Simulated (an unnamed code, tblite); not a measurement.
Cost and result up the ladder for Ti(OH)Cl3 (TiCl3OH) (6 atoms). Charge 0, multiplicity 1. Geometry: r2SCAN-D4/def2-SVP.

```xyz
6

Ti    0.118   -0.124    0.335
O    -0.422    0.442   -1.206
H    -0.727    0.762   -2.062
Cl   -0.997   -1.925    0.873
Cl   -0.224    1.429    1.834
Cl    2.252   -0.585    0.226
```

The unnamed code on 4 threads of Arm Neoverse V2 on a shared host; xTB runs through tblite. Times are rough, summed over both states, and most runs start from the orbitals of an earlier one. PBE0-D4/def2-TZVP serves as the yardstick here, not as an exact answer. The other state is a doublet.

The xTB rows come from tblite. HOMO above LUMO, or a gap near zero within one spin, warns that the state may not be the lowest or that an electron is smeared out.

Raw xTB energies of ions are shifted by several eV.

```csv
level,functions,wall time,vertical IE (eV),difference from PBE0-D4/def2-TZVP (eV),remarks
GFN2-xTB,41,–,14.62,3.49,–
GFN1-xTB,42,–,15.61,4.48,–
PBE-D4/def2-TZVP,193,10 s,10.63,-0.50,gap within one spin near zero (+1 doublet)
PBE0-D4/def2-TZVP (with forces),193,18 s,11.13,0.00,–
r2SCAN-D4/def2-TZVP,193,25 s,10.91,-0.22,–
```
